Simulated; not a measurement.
The numbers below are computed, except where a source is named.
Question: Rf, 104 electrons, occupied as [Rn] 5f14 6d2 7s1.5 7p0.5 (fractional occupations, a model configuration). Code: a radial shooting solver on a logarithmic mesh with Libxc functionals. Model: Dirac Kohn-Sham, PBEsol, spin-unpolarised, spherical densities, point nucleus; open shells are shared between the two j in proportion to 2j + 1. Some entries of the table are withheld. Estimate them.

| orbital | occ. | eigenvalue (Ry) | <1/r> (bohr^-1) | <r> (bohr) |
|---|---|---|---|---|
| 1s1/2 | 2 | -11593.46 | 158.3 | 0.01119 |
| 2s1/2 | 2 | -2274.464 | 41.23 | 0.04610 |
| 2p1/2 | 2 | -2199.456 | 40.97 | 0.03660 |
| 2p3/2 | 4 | -1669.767 | 26.31 | 0.04864 |
| 3s1/2 | 2 | -595.5968 | 14.67 | 0.1211 |
| 3p1/2 | 2 | -561.9479 | 14.51 | 0.1130 |
| 3p3/2 | 4 | -436.0167 | 10.61 | 0.1345 |
| 3d3/2 | 4 | -386.2891 | 10.51 | 0.1151 |
| 3d5/2 | 6 | -362.9679 | 9.846 | 0.1211 |
| 4s1/2 | 2 | -162.2845 | 6.266 | 0.2607 |
| 4p1/2 | 2 | -146.6928 | 6.135 | 0.2575 |
| 4p3/2 | 4 | -111.9010 | 4.800 | 0.2978 |
| 4d3/2 | 4 | -88.29141 | 4.631 | 0.2904 |
| 4d5/2 | 6 | -82.29222 | 4.395 | 0.3017 |
| 4f5/2 | 6 | -51.17906 | 4.167 | 0.2827 |
| 4f7/2 | 8 | -49.47430 | 4.079 | 0.2880 |
| 5s1/2 | 2 | -38.48561 | 2.862 | 0.5248 |
| 5p1/2 | 2 | -31.92946 | 2.741 | 0.5387 |
| 5p3/2 | 4 | -22.58488 | 2.223 | 0.6224 |
| 5d3/2 | 4 | (1) | 2.007 | 0.6732 |
| 5d5/2 | 6 | (2) | 1.909 | 0.7009 |
| 6s1/2 | 2 | -5.73119 | 1.196 | 1.142 |
| 6p1/2 | 2 | -3.70578 | 1.068 | 1.260 |
| 6p3/2 | 4 | -2.19862 | 0.8408 | 1.540 |
| 5f5/2 | 6 | (3) | 1.426 | 0.9301 |
| 5f7/2 | 8 | (4) | 1.382 | 0.9607 |
| 7s1/2 | 1.5 | -0.47749 | (5) | 3.231 |
| 6d3/2 | 0.8 | -0.25375 | 0.5084 | 2.583 |
| 6d5/2 | 1.2 | -0.18577 | 0.4587 | 2.872 |
| 7p1/2 | 0.166667 | -0.18188 | 0.2903 | 4.321 |
| 7p3/2 | 0.333333 | -0.09869 | 0.2238 | 5.586 |

Answer: 
(1) 5d3/2 eigenvalue (Ry): -13.24777
(2) 5d5/2 eigenvalue (Ry): -11.88830
(3) 5f5/2 eigenvalue (Ry): -1.44147
(4) 5f7/2 eigenvalue (Ry): -1.22228
(5) 7s1/2 <1/r> (bohr^-1): 0.3904

Time and hardware: the run behind this took 0.27 s of wall time on one thread (processor not recorded).
